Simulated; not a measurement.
Consider the ligand exchange at the Si–C bond: `NC([SiH3])[SiH3]` + `NCBCl` → `[SiH3]NCBCl` + `NC[SiH3]`.

Computed with an electronic-structure code on PBE0-D4/def2-TZVP structures; ΔE is electronic, products minus reactants. CCSD(T)/CBS adds triple-zeta CCSD(T) − MP2 to the extrapolated MP2 energy (def2 sets, frozen cores). DFT in def2-TZVPP. Each species was taken in one conformer, which may not be the lowest.

`NC([SiH3])[SiH3]`:

```xyz
13

N     0.453    1.389    0.840
C    -0.382    0.332    0.243
Si    0.049   -1.396    0.868
Si   -0.304    0.495   -1.632
H     1.423    1.275    0.569
H     0.424    1.351    1.852
H    -1.430    0.533    0.501
H    -0.890   -2.444    0.380
H     0.030   -1.383    2.358
H     1.430   -1.743    0.430
H    -0.886    1.785   -2.082
H     1.122    0.436   -2.058
H    -1.039   -0.630   -2.271
```

`NCBCl`:

Cartesian coordinates in Å:
```
N 0.605 1.008 -0.661
C -0.053 -0.264 -0.474
B -0.194 -0.795 0.973
Cl 0.132 0.220 2.359
H 0.354 1.665 0.066
H 0.385 1.423 -1.555
H -1.101 -0.308 -0.845
H 0.455 -1.047 -1.056
H -0.583 -1.902 1.193
```

`[SiH3]NCBCl`:

```xyz
12

Si   -1.415    1.048    0.054
N     0.258    0.863    0.415
C     1.059   -0.179   -0.205
B     0.619   -1.637    0.130
Cl    1.237   -2.953   -0.842
H    -2.059   -0.284    0.206
H    -1.987    2.034    1.005
H    -1.710    1.516   -1.336
H     0.774    1.714    0.579
H     2.078   -0.155    0.219
H     1.213   -0.046   -1.287
H    -0.067   -1.924    1.061
```

`NC[SiH3]`:

Cartesian coordinates in Å:
```
N 1.373 -0.630 0.099
C -0.083 -0.704 0.066
Si -0.820 1.030 0.069
H 1.730 -0.171 -0.730
H 1.787 -1.553 0.130
H -0.431 -1.201 0.978
H -0.502 -1.278 -0.776
H -0.250 1.810 -1.066
H -0.508 1.740 1.335
H -2.296 0.956 -0.105
```

```tsv
level	ΔE (kJ/mol)
PBE-D4	-32.3
PBE0	-39.5
HF/def2-QZVPP	-62.6
HF/CBS(def2)	-62.6
```

**Question.** What does CCSD(T)/CBS give? (Estimate.)

**Answer.** Computed: -43.5 kJ/mol. The listed levels differ from it by 11.2, 4.0, -19.1, -19.1 kJ/mol.

Largest T1 diagnostic among the species: 0.011.

The D4 term adds +4.0 kJ/mol with B3LYP and +2.0 kJ/mol with PBE0; it sums over pairs of atoms, weighted by their polarisabilities, and B3LYP, whose exchange is more repulsive, gets the larger term. In def2-TZVPP, CCSD(T) changes the Hartree–Fock value by +17.6 kJ/mol (the triples alone add +3.1 kJ/mol) and MP2 changes it by +16.6 kJ/mol. From PBE to PBE0 (25 % exact exchange), in def2-TZVPP and without D4, ΔE moves by −4.8 kJ/mol.

CCSD(T)/CBS has its own doubt, a few kJ/mol and more with outer-core shells, so smaller differences from it don't rank the levels.

B3LYP here is the variant with VWN-RPA as its local correlation; programs differ in this.

Wall times of runs on species here (9 to 13 atoms): PBE-D4/def2-TZVPP single point (4 runs), 1.4 to 2.5 s each; PBE0-D4/def2-TZVPP single point (4 runs), 1.6 to 2.6 s each; MP2/def2-QZVPP single point (4 runs), 14 to 19 s each; PBE0-D4/def2-TZVP relaxation (4 runs), 17 to 25 s each; CCSD(T)/def2-TZVPP single point (4 runs), 35 to 98 s each; PBE0-D4/def2-TZVP vibrational analysis (3 runs), 81 s to 1.7 min each. They ran on 2 to 4 threads of various Arm Neoverse and Intel Xeon processors. The hosts were shared with other jobs. The program was a development build.
